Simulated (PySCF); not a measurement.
Al(H)2(F)(OMe2) (C2H8AlFO), SMILES COC.[AlH2][F] (of its parts, which are bonded in the computed structure), neutral, multiplicity 1.

Geometry optimised at ωB97X-D3(BJ)/def2-SVP. The structure was generated by enumeration; whether it is a known compound was not checked.

These are TDDFT-CAM-B3LYP/def2-SVPD (PySCF) values and carry that method's errors.

Vertical excitations. Gas-phase values at a fixed geometry.

Computed lowest excited states:
```tsv
state	energy (eV)	λ (nm)	f	main pairs
S1	6.84	181	0.006	HOMO→LUMO+1 61 %, HOMO→LUMO 23 %, HOMO→LUMO+4 9 %
S2	7.36	168	0.095	HOMO→LUMO 42 %, HOMO→LUMO+1 19 %, HOMO→LUMO+2 16 %, HOMO→LUMO+3 9 %
S3	7.55	164	0.008	HOMO→LUMO+2 55 %, HOMO→LUMO 23 %
S4	8.39	148	0.046	HOMO→LUMO+3 29 %, HOMO−2→LUMO 15 %, HOMO→LUMO+4 15 %, HOMO−1→LUMO 13 %
S5	8.51	146	0.007	HOMO→LUMO+3 41 %, HOMO→LUMO+5 26 %
S6	8.72	142	0.160	HOMO→LUMO+4 41 %, HOMO−1→LUMO 23 %, HOMO→LUMO+5 11 %
S7	8.73	142	0.020	HOMO→LUMO+5 31 %, HOMO→LUMO+2 22 %, HOMO→LUMO+4 18 %, HOMO→LUMO+3 6 %
S8	8.92	139	0.263	HOMO−1→LUMO+1 27 %, HOMO→LUMO+6 26 %, HOMO−2→LUMO 19 %
S9	9.05	137	0.039	HOMO→LUMO+6 35 %, HOMO−1→LUMO+1 29 %, HOMO→LUMO+7 11 %
S10	9.15	135	0.089	HOMO−1→LUMO 22 %, HOMO−1→LUMO+2 20 %, HOMO−2→LUMO+3 11 %, HOMO−2→LUMO+2 8 %
T1	6.35	195	0	HOMO→LUMO+1 59 %, HOMO→LUMO 16 %, HOMO→LUMO+4 12 %
T2	6.94	179	0	HOMO→LUMO+2 37 %, HOMO→LUMO+5 30 %, HOMO→LUMO+3 9 %, HOMO→LUMO 7 %
T3	7.31	170	0	HOMO→LUMO 53 %, HOMO→LUMO+2 17 %, HOMO→LUMO+1 16 %
T4	7.70	161	0	HOMO→LUMO+5 12 %, HOMO→LUMO+6 11 %, HOMO→LUMO+7 11 %, HOMO→LUMO+4 10 %
```
Triplets are in the Tamm–Dancoff approximation, which puts them higher than full response would, so one can lie above its singlet here.
